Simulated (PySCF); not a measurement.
Isomers of C4H12GeSi side by side.

PySCF, B3LYP/def2-SVPD, density fitting, gas phase; each molecule at its own PBE0-D3(BJ)/def2-SVP geometry, one conformer. Singlet excitations by full TDDFT with frozen cores, triplets by Tamm–Dancoff TDDFT and ionisation energies by ΔSCF, from the lowest of the holes tried. 

Torsions of the conformers computed, which needn't be the lowest (atom-mapped SMILES):
- `[CH3:1][C@@H:2]1[CH2:3][C@@H:4]1[SiH2:5][GeH3:6]`: C3–C4–Si5–Ge6 -146°
- `[CH2:1]=[CH:2][CH2:3][C@@H:4]([SiH3:5])[GeH3:6]`: C1–C2–C3–C4 -115°, C2–C3–C4–Si5 175°
- `[SiH3:1][GeH2:2][CH:3]1[CH2:4][CH2:5][CH2:6]1`: Si1–Ge2–C3–C4 49°
- `[SiH3:1][CH2:2][GeH:3]1[CH2:4][CH2:5][CH2:6]1`: Si1–C2–Ge3–C4 156°
- `[CH3:1][C@@H:2]1[CH2:3][C@H:4]1[SiH2:5][GeH3:6]`: C3–C4–Si5–Ge6 150°
- `[CH2:1]=[CH:2][CH2:3][GeH2:4][CH2:5][SiH3:6]`: C1–C2–C3–Ge4 101°, C2–C3–Ge4–C5 50°, C3–Ge4–C5–Si6 59°
- `[GeH3:1][SiH2:2][CH:3]1[CH2:4][CH2:5][CH2:6]1`: Ge1–Si2–C3–C4 -51°
- `[CH2:1]=[C:2]([CH3:3])[Ge@H:4]([CH3:5])[SiH3:6]`: C1–C2–Ge4–C5 -124°
- `[GeH3:1][CH2:2][SiH2:3][CH:4]1[CH2:5][CH2:6]1`: Ge1–C2–Si3–C4 -51°, C2–Si3–C4–C5 85°
- `[SiH3:1][CH2:2][GeH2:3][CH:4]1[CH2:5][CH2:6]1`: Si1–C2–Ge3–C4 51°, C2–Ge3–C4–C5 -84°

Reference: `C[C@@H]1C[C@@H]1[SiH2][GeH3]`, with HOMO energy -7.42 eV, LUMO energy -0.01 eV, lowest singlet excitation 6.67 eV, lowest triplet excitation 6.20 eV, mean polarisability 110.3 au, dipole moment 1.27 D and vertical ionisation energy 9.31 eV.

Changes against it:

```tsv
molecule	Δ electronic energy (kcal/mol)	Δ HOMO energy (eV)	Δ LUMO energy (eV)	Δ lowest singlet excitation (eV)	Δ lowest triplet excitation (eV)	Δ mean polarisability (au)	Δ dipole moment (D)	Δ vertical ionisation energy (eV)
C[C@@H]1C[C@H]1[SiH2][GeH3]	-1.3	-0.03	+0.01	+0.04	-0.01	+1.0	-0.04	+0.03
C=C[CH2][GeH2][CH2][SiH3]	-2.9	+0.56	-0.27	-0.52	-1.99	+0.8	-0.92	-0.36
[GeH3][SiH2]C1CCC1	+2.2	-0.19	-0.05	+0.10	+0.06	-2.3	-0.03	+0.21
C=[C](C)[Ge@H]([CH3])[SiH3]	-7.4	+0.41	-0.38	-0.56	-1.97	+4.5	-0.35	-0.43
[GeH3][CH2][SiH2]C1CC1	+0.7	-0.50	+0.07	+0.53	+0.81	-5.3	-0.60	+0.49
[SiH3][CH2][GeH2][CH]1CC1	+4.0	-0.37	+0.12	+0.42	+0.70	-5.0	-0.56	+0.37
```

Rows whose labels were lost:

```json
{"row": "P", "Δ electronic energy (kcal/mol)": "-3.5", "Δ HOMO energy (eV)": "+0.06", "Δ LUMO energy (eV)": "+0.13", "Δ lowest singlet excitation (eV)": "-0.07", "Δ lowest triplet excitation (eV)": "-0.08", "Δ mean polarisability (au)": "-2.8", "Δ dipole moment (D)": "-0.39", "Δ vertical ionisation energy (eV)": "-0.03"}
{"row": "Q", "Δ electronic energy (kcal/mol)": "+6.6", "Δ HOMO energy (eV)": "+0.06", "Δ LUMO energy (eV)": "-0.27", "Δ lowest singlet excitation (eV)": "-0.04", "Δ lowest triplet excitation (eV)": "-1.78", "Δ mean polarisability (au)": "+1.1", "Δ dipole moment (D)": "-0.65", "Δ vertical ionisation energy (eV)": "+0.11"}
{"row": "R", "Δ electronic energy (kcal/mol)": "+4.9", "Δ HOMO energy (eV)": "-0.08", "Δ LUMO energy (eV)": "+0.01", "Δ lowest singlet excitation (eV)": "+0.02", "Δ lowest triplet excitation (eV)": "-0.01", "Δ mean polarisability (au)": "-1.5", "Δ dipole moment (D)": "-0.19", "Δ vertical ionisation energy (eV)": "+0.09"}
```

Q: Which row belongs to which of `C=CC[C@@H]([SiH3])[GeH3]`, `[SiH3][GeH2][CH]1CCC1` and `[SiH3][CH2][GeH]1[CH2]C[CH2]1`?

A: P = `[SiH3][CH2][GeH]1[CH2]C[CH2]1`, Q = `C=CC[C@@H]([SiH3])[GeH3]` and R = `[SiH3][GeH2][CH]1CCC1`. P and Q are told apart most clearly by the lowest triplet excitation (-0.08 against -1.78 eV); P and R are told apart most clearly by the electronic energy (-3.5 against +4.9 kcal/mol); Q and R are told apart most clearly by the lowest triplet excitation (-1.78 against -0.01 eV); R comes close to the labelled row of `[GeH3][SiH2]C1CCC1` in every column.

Q: Fit a straight line for the change of the vertical ionisation energy against that of the lowest singlet excitation over the labelled rows, and test it on P, Q and R.

A: Over the 6 labelled rows the slope is 0.821 eV/eV, the intercept +0.05 eV, r = 0.99 and the standard error 0.05 eV. P: predicted -0.01, computed -0.03 eV; Q: predicted +0.02, computed +0.11 eV; R: predicted +0.07, computed +0.09 eV. The mean miss is 0.046 eV, against 0.059 eV for guessing the labelled rows' mean: the line helps only a little.

Timing: 10 timed runs behind this (TDDFT B3LYP/def2-SVPD; inputs of 18 atoms) took 82 s to 11 min of wall time each (median 5.6 min), on one thread of various Arm Neoverse processors (where recorded). Some hosts were shared with other jobs, which can slow a run.
